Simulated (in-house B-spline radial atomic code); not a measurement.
Settings and results of a run for the plutonium ion Pu⁷⁺ (with a hole in an inner shell). Level of theory: Dirac-Hartree-Fock, average of the jj configuration, Fermi nucleus of rms radius 5.8948 fm; calculated with an all-electron radial atomic-structure program (B-spline basis).

In the input, a minus or plus after the letter marks the j = l - 1/2 or j = l + 1/2 subshell.

Command:
```bash
python run_scf.py task.json out
```
Settings (nuclear radius in fm, mass in u):
```
Z                94
configuration    1s2 2s1 2p6 3s2 3p6 3d10 4s2 4p6 4d10 4f14 5s2 5p-1 5p+4 5d10 5f3 6s2 6p6
hamiltonian      dirac
method           hf
spin_polarised   False
nucleus          fermi
rms_radius       5.8948
atomic_mass      244.0642
speed_of_light   137.035999084
```

Output (hartree, bohr):
```
 radial grid: 67 intervals, B-splines of order 8, outer radius 24.9351 bohr

 iter        energy (Eh)    residual
    1      -28756.079698    1.37e+00
    2      -28775.038612    7.06e-01
    3      -28780.869775    1.94e-01
    4      -28781.258639    5.60e-02
    5      -28781.293129    1.79e-02
    6      -28781.298390    5.21e-03
    7      -28781.298649    4.71e-04
    8      -28781.298652    7.20e-05
    9      -28781.298652    3.40e-06
   10      -28781.298652    1.25e-07

 total energy                    -28781.29865
 kinetic                           35309.4659
 electron-nucleus                 -74059.7618
 electron-electron                  9968.9972

 first-order corrections (not in the total)
   Gaunt                            42.8514
   retardation                      -4.5376
   frequency dependence             -1.1597
   self-energy                      34.9451
   Uehling                          -8.9880
   Wichmann-Kroll                    0.4922
   recoil                            0.0359

 orbital      occ     eigenvalue          <r>       <r^2>       <1/r>       r_max    small
 1s1/2      2.000     -4529.7187    0.0132262 0.000246461     127.258    0.007818  1.34e-01
 2s1/2      1.000      -871.6770    0.0546454  0.00361421     32.4033     0.04691  3.18e-02
 2p1/2      2.000      -840.6369    0.0440049  0.00246235     32.4035     0.03325  3.20e-02
 2p3/2      4.000      -682.3494    0.0544222   0.0036105     23.4449     0.04237  2.69e-02
 3s1/2      2.000      -228.9567     0.141386   0.0230647     11.9022       0.132  1.12e-02
 3p1/2      2.000      -215.6050     0.132584   0.0206346     11.7584      0.1218  1.11e-02
 3p3/2      4.000      -178.2106     0.151106   0.0265778     9.38362      0.1397  9.55e-03
 3d3/2      4.000      -156.8230     0.129909   0.0198057     9.28709       0.107  9.44e-03
 3d5/2      6.000      -149.2474     0.135402   0.0213907     8.81229      0.1118  9.06e-03
 4s1/2      2.000       -64.2720     0.305986     0.10579      5.0952      0.2926  4.08e-03
 4p1/2      2.000       -57.9514     0.303762    0.105102     4.97531      0.2881  3.96e-03
 4p3/2      4.000       -47.9327      0.33834    0.130048     4.19075      0.3215  3.43e-03
 4d3/2      4.000       -37.7316     0.332926    0.127629     4.01809      0.3083  3.22e-03
 4d5/2      6.000       -35.8615     0.343623    0.135744     3.85096      0.3181  3.08e-03
 4f5/2      6.000       -22.1724      0.32932    0.126335     3.59478      0.2686  2.73e-03
 4f7/2      8.000       -21.6741     0.334643    0.130313     3.53063      0.2729  2.67e-03
 5s1/2      2.000       -17.9804     0.630752    0.444025     2.27485      0.6022  1.33e-03
 5p1/2      1.000       -15.4907     0.655125    0.482139     2.16263      0.6173  1.24e-03
 5p3/2      4.000       -12.9042     0.721722    0.583302     1.88489      0.6821  1.06e-03
 5d3/2      4.000        -8.7215     0.792692    0.710509      1.6759      0.7271  8.68e-04
 5d5/2      6.000        -8.4109     0.813891    0.748594     1.62251      0.7474  8.33e-04
 5f5/2      1.286        -4.0171      1.03275     1.23352     1.24467      0.8799  5.20e-04
 5f7/2      1.714        -3.9788      1.04403     1.26029     1.22989      0.8902  5.11e-04
 6s1/2      2.000        -5.6113      1.30647     1.89447     1.02875       1.233  3.82e-04
 6p1/2      2.000        -4.6165      1.39546     2.17114    0.965175       1.314  3.51e-04
 6p3/2      4.000        -4.0533      1.54531     2.65117    0.842207       1.451  2.82e-04
```

Time taken, with all properties: 2.7 s on 1 thread of Arm Neoverse N1, on a shared host.

For the Dirac Hamiltonian the kinetic term is c α·p + (β - 1)c².
